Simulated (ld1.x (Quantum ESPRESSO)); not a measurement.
## Building the PAW potential for vanadium (LDA (PZ), scalar-relativistic).

ld1.x (Quantum ESPRESSO) 7.5 was run on this input:

```
&input
   title='V', zed=23., rel=1, dft='PZ', iswitch=3,
   config='[Ar] 3d3 4s2 4p0',
   nld=3, rlderiv=3.25, eminld=-2.0, emaxld=5.0, deld=0.02
 /
 &inputp
   pseudotype=3, lpaw=.true., tm=.true., lloc=-1, rcloc=2.55,
   nlcc=.true., new_core_ps=.true., rcore=1.95,
   which_augfun='BG', rmatch_augfun=1.90,
   file_pseudopw='V.UPF', file_wfcaegen='ae.wfc', file_wfcncgen='nc.wfc', file_beta='beta', file_chi='chi', file_wfcusgen='us.wfc'
 /
6
4S  1  0   2.00   0.00  2.75  3.00  0.0
4S  1  0   0.00   0.25  2.75  3.00  0.0
4P  2  1   0.00   0.00  2.20  2.60  0.0
4P  2  1   0.00   0.25  2.20  2.60  0.0
3D  3  2   3.00   0.00  1.85  2.25  0.0
3D  3  2   0.00   1.40  1.85  2.25  0.0
 &test
   configts(1)='3d3 4s2 4p0'
 /
```

Command:

```bash
ld1.x < V.in > V.out
```

Resulting log (shortened: banner, matrices, multipoles, cross overlaps and the repeated all-electron block are left out):

```
Program LD1 v.7.5
     --------------------------- All-electron run ----------------------------

     V
     scalar relativistic calculation

     atomic number is 23.00
     dft =PZ   lsd =0 sic =0 latt =0  beta=0.20 tr2=1.0E-14
     Exchange-correlation= PZ
                           (   1   1   0   0   0   0   0)
     mesh =1181 r(mesh) = 100.93793 a.u. xmin = -7.00 dx = 0.01250
     1 Ry =  13.60569312 eV, c = 137.03599908

     n l     nl                  e(Ry)          e(Ha)          e(eV)
     1 0     1S 1( 2.00)      -393.3037      -196.6518     -5351.1689
     2 0     2S 1( 2.00)       -44.1790       -22.0895      -601.0860
     2 1     2P 1( 6.00)       -36.9577       -18.4788      -502.8345
     3 0     3S 1( 2.00)        -5.1322        -2.5661       -69.8273
     3 1     3P 1( 6.00)        -3.2306        -1.6153       -43.9546
     3 2     3D 1( 3.00)        -0.3954        -0.1977        -5.3801
     4 0     4S 1( 2.00)        -0.3567        -0.1783        -4.8529
     4 1     4P 1( 0.00)        -0.1125        -0.0562        -1.5301

     final scf error:  4.8E-16 reached in  27 iterations

     Etot =   -1894.116398 Ry,    -947.058199 Ha,  -25770.766454 eV

     Ekin =    1910.647897 Ry,     955.323949 Ha,   25995.688953 eV
     Encl =   -4512.265327 Ry,   -2256.132663 Ha,  -61392.497328 eV
     Eh   =     793.743503 Ry,     396.871751 Ha,   10799.430514 eV
     Exc  =     -86.242471 Ry,     -43.121235 Ha,   -1173.388593 eV

     normalization and overlap integrals

     s(1S/1S) =  1.000000  <r> =   0.0666  <r2> =    0.0060  r(max) =   0.0435
     s(2S/2S) =  1.000000  <r> =   0.3091  <r2> =    0.1129  r(max) =   0.2565
     s(2P/2P) =  1.000000  <r> =   0.2745  <r2> =    0.0929  r(max) =   0.2074
     s(3S/3S) =  1.000000  <r> =   0.9504  <r2> =    1.0435  r(max) =   0.8204
     s(3P/3P) =  1.000000  <r> =   1.0180  <r2> =    1.2241  r(max) =   0.8411
     s(3D/3D) =  1.000000  <r> =   1.4464  <r2> =    2.8383  r(max) =   0.8843
     s(4S/4S) =  1.000000  <r> =   3.3220  <r2> =   12.7668  r(max) =   2.7237
     s(4P/4P) =  1.000000  <r> =   4.6184  <r2> =   25.2147  r(max) =   3.6310

     ------------------------ End of All-electron run ------------------------

     --------------------- Generating PAW atomic setup --------------------

      Generating local potential from pseudized AE potential:
      Matching radius rcloc =   2.5500

      Local pseudo, rcloc= 2.559 Estimated cut-off energy=     3.70 Ry

      Computing core charge for nlcc:

       r > 1.97 : true rho core
      Core charge pseudized with two Bessel functions
      Integrated core pseudo-charge :   4.63
      Wfc-us  4S rcutus= 2.973  Estimated cut-off energy=     5.16 Ry
      Wfc-us  4S rcutus= 2.973  Estimated cut-off energy=     6.45 Ry
      Wfc-us  4P rcutus= 2.623  Estimated cut-off energy=    10.28 Ry
      Wfc-us  4P rcutus= 2.623  Estimated cut-off energy=    10.71 Ry
      Wfc-us  3D rcutus= 2.258  Estimated cut-off energy=    22.90 Ry
      Wfc-us  3D rcutus= 2.258  Estimated cut-off energy=    19.79 Ry

     Required augmentation: BG   radius:    1.900000
     Message from routine us2paw:
     WARNING: using Bloechl style augmentation functions is not a good idea, as analytical overlap are not implemented in pwscf: use BESSEL or GAUSS instead.
     Message from routine us2paw:
     WARNING: using Bloechl style augmentation functions is not a good idea, as analytical overlap are not implemented in pwscf: use BESSEL or GAUSS instead.
     Message from routine us2paw:
     WARNING: using Bloechl style augmentation functions is not a good idea, as analytical overlap are not implemented in pwscf: use BESSEL or GAUSS instead.
     Message from routine us2paw:
     WARNING: using Bloechl style augmentation functions is not a good idea, as analytical overlap are not implemented in pwscf: use BESSEL or GAUSS instead.
     [... 1 repeated lines left out ...]
     WARNING: using Bloechl style augmentation functions is not a good idea, as analytical overlap are not implemented in pwscf: use BESSEL or GAUSS instead.
     [... 1 repeated lines left out ...]
     WARNING: using Bloechl style augmentation functions is not a good idea, as analytical overlap are not implemented in pwscf: use BESSEL or GAUSS instead.
     [... 1 repeated lines left out ...]
     WARNING: using Bloechl style augmentation functions is not a good idea, as analytical overlap are not implemented in pwscf: use BESSEL or GAUSS instead.
     [... 1 repeated lines left out ...]
     WARNING: using Bloechl style augmentation functions is not a good idea, as analytical overlap are not implemented in pwscf: use BESSEL or GAUSS instead.
     [... 1 repeated lines left out ...]
     WARNING: using Bloechl style augmentation functions is not a good idea, as analytical overlap are not implemented in pwscf: use BESSEL or GAUSS instead.
     [... 1 repeated lines left out ...]
     WARNING: using Bloechl style augmentation functions is not a good idea, as analytical overlap are not implemented in pwscf: use BESSEL or GAUSS instead.
     [... 1 repeated lines left out ...]
     WARNING: using Bloechl style augmentation functions is not a good idea, as analytical overlap are not implemented in pwscf: use BESSEL or GAUSS instead.
     [... 1 repeated lines left out ...]
     WARNING: using Bloechl style augmentation functions is not a good idea, as analytical overlap are not implemented in pwscf: use BESSEL or GAUSS instead.
     [... 1 repeated lines left out ...]
     WARNING: using Bloechl style augmentation functions is not a good idea, as analytical overlap are not implemented in pwscf: use BESSEL or GAUSS instead.
     [... 1 repeated lines left out ...]
     WARNING: using Bloechl style augmentation functions is not a good idea, as analytical overlap are not implemented in pwscf: use BESSEL or GAUSS instead.
     [... 1 repeated lines left out ...]
     WARNING: using Bloechl style augmentation functions is not a good idea, as analytical overlap are not implemented in pwscf: use BESSEL or GAUSS instead.
     [... 1 repeated lines left out ...]
     WARNING: using Bloechl style augmentation functions is not a good idea, as analytical overlap are not implemented in pwscf: use BESSEL or GAUSS instead.
     [... 1 repeated lines left out ...]
     WARNING: using Bloechl style augmentation functions is not a good idea, as analytical overlap are not implemented in pwscf: use BESSEL or GAUSS instead.
     [... 1 repeated lines left out ...]
     WARNING: using Bloechl style augmentation functions is not a good idea, as analytical overlap are not implemented in pwscf: use BESSEL or GAUSS instead.
     [... 1 repeated lines left out ...]
     WARNING: using Bloechl style augmentation functions is not a good idea, as analytical overlap are not implemented in pwscf: use BESSEL or GAUSS instead.
     [... 1 repeated lines left out ...]
     WARNING: using Bloechl style augmentation functions is not a good idea, as analytical overlap are not implemented in pwscf: use BESSEL or GAUSS instead.
     [... 1 repeated lines left out ...]
     WARNING: using Bloechl style augmentation functions is not a good idea, as analytical overlap are not implemented in pwscf: use BESSEL or GAUSS instead.
     [... 1 repeated lines left out ...]
     WARNING: using Bloechl style augmentation functions is not a good idea, as analytical overlap are not implemented in pwscf: use BESSEL or GAUSS instead.
     [... 1 repeated lines left out ...]
     WARNING: using Bloechl style augmentation functions is not a good idea, as analytical overlap are not implemented in pwscf: use BESSEL or GAUSS instead.
     [... 1 repeated lines left out ...]
     WARNING: using Bloechl style augmentation functions is not a good idea, as analytical overlap are not implemented in pwscf: use BESSEL or GAUSS instead.
     [... 1 repeated lines left out ...]
     WARNING: using Bloechl style augmentation functions is not a good idea, as analytical overlap are not implemented in pwscf: use BESSEL or GAUSS instead.
     [... 1 repeated lines left out ...]
     WARNING: using Bloechl style augmentation functions is not a good idea, as analytical overlap are not implemented in pwscf: use BESSEL or GAUSS instead.
     Gaussians generated with zeta:     8.571027

     Estimated PAW energy =  -93.038303 Ryd

     ------------------- End of pseudopotential generation -------------------

     Computing logarithmic derivative in   3.26505
     Computing logarithmic derivative in   3.26505
     Computing the partial wave expansion
     R is outside the sphere for l=    0 j= 0.00
     R is outside the sphere for l=    0 j= 0.00
     R is outside the sphere for l=    1 j= 0.00
     R is outside the sphere for l=    1 j= 0.00
     R is outside the sphere for l=    2 j= 0.00
     R is outside the sphere for l=    2 j= 0.00

     ---------------------- Testing the pseudopotential ----------------------

     V
     scalar relativistic calculation

     atomic number is 23.00   valence charge is  5.00
     dft = SLA  PZ   NOGX NOGC   lsd =0 sic =0 latt =0  beta=0.20 tr2=1.0E-14
     mesh =1181 r(mesh) = 100.93793 xmin = -7.00 dx = 0.01250

     n l     nl             e AE (Ry)        e PS (Ry)    De AE-PS (Ry)
     3 2     3D   1( 3.00)       -0.39543       -0.39543        0.00000
     1 0     4S   1( 2.00)       -0.35668       -0.35668        0.00000
     2 1     4P   1( 0.00)       -0.11246       -0.11246       -0.00000

     eps = 8.5E-16  iter =  4

     Etot =   -1894.116398 Ry,    -947.058199 Ha,  -25770.766454 eV
     Etotps =   -93.038305 Ry,     -46.519153 Ha,   -1265.850627 eV

     Ekin =      30.877498 Ry,      15.438749 Ha,     420.109756 eV
     Encl =     -48.732273 Ry,     -24.366136 Ha,    -663.036349 eV
     Ehrt =      11.058940 Ry,       5.529470 Ha,     150.464539 eV
     Ecxc =     -86.242469 Ry,     -43.121235 Ha,   -1173.388573 eV
     (Ecc =      -4.799485 Ry,      -2.399743 Ha,     -65.300324 eV)

     ---------------------- End of pseudopotential test ----------------------
```

Generation and configuration tests took about 2.9 s on one core of a shared server CPU.
